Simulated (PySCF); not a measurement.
From one molecule to another.

First species: beta-butyrolactone, C4H6O2.
Cartesian coordinates in Å at the PBE0-D3(BJ)/def2-SVP level; atoms count from 1:
```
atom  x, y, z in Å
C1     1.396   -0.340    0.610
C2     0.069   -0.590   -0.050
C3    -1.096    0.355    0.264
C4    -0.979    0.707   -1.210
O5    -1.524    1.416   -1.989
O6     0.058   -0.141   -1.435
H7     2.190   -0.913    0.110
H8     1.658    0.728    0.564
H9     1.363   -0.647    1.667
H10   -0.205   -1.657   -0.016
H11   -0.874    1.186    0.948
H12   -2.055   -0.105    0.538
```

Second species: [OsCp(CO)2(CS)]+, C8H5O2OsS (charge +1 and singlet state).
SMILES: `[O+]#[C-]->[Os+2]1234(<-[C-]#[O+])(<-[C-]#[S+])<-[cH]5[cH]->1[cH]->2[cH-]->3[cH]->45`

Levels: CAM-B3LYP/def2-SVPD for HOMO energy, LUMO energy, HOMO–LUMO gap and static isotropic polarisability; TDDFT CAM-B3LYP/def2-SVPD for lowest singlet excitation; TDA CAM-B3LYP/def2-SVPD for lowest triplet excitation (Tamm–Dancoff). Geometries: PBE0-D3(BJ)/def2-SVP. All species are isolated and taken at one optimised geometry (atoms past krypton carry core potentials, spin–orbit coupling is left out). Electronic properties by PySCF.

Problem. Which of the two has the higher HOMO energy, and by how much?

Solution. The first: -9.68 eV against -12.97 eV, a difference of 3.29 eV.

Problem. Which has the higher T1 energy?

Solution. The first: 5.48 eV against 3.71 eV, a difference of 1.77 eV.

Problem. Which has the higher LUMO energy?

Solution. The first: 1.05 eV against -5.20 eV, a difference of 6.25 eV.

Problem. Which of the two has the higher static isotropic polarisability, and by how much?

Solution. The second: 141.4 au against 52.6 au, a difference of 88.8 au.

Problem. Which of the two has the higher HOMO–LUMO gap, and by how much?

Solution. The first: 10.73 eV against 7.77 eV, a difference of 2.96 eV.

Problem. Which has the higher S1 energy?

Solution. The first: 5.98 eV against 4.05 eV, a difference of 1.93 eV.

On the first: The vertical singlet–triplet gap S1 − T1 is 0.50 eV (TDDFT singlet less Tamm–Dancoff triplet; S1: HOMO→LUMO+1, weight 0.89; T1: HOMO→LUMO+1, weight 0.88). The 10 singlets span 5.98 to 9.32 eV, and their oscillator strengths add up to 0.21.

On the second: S1 lies 3.72 eV below the HOMO–LUMO gap; its leading configuration is HOMO→LUMO, weight 0.90. The principal polarisabilities are 120.5, 131.9 and 171.8 au; their mean is the isotropic value. Atoms past krypton carry effective core potentials; spin–orbit coupling is left out.

Cost: of two timed runs behind this (TDDFT CAM-B3LYP/def2-SVPD; inputs of 12 to 17 atoms), the shorter took 80 s of wall time and the longer 4.9 min, on one thread of Arm Neoverse V1 (where recorded). Some hosts were shared with other jobs, which can slow a run.
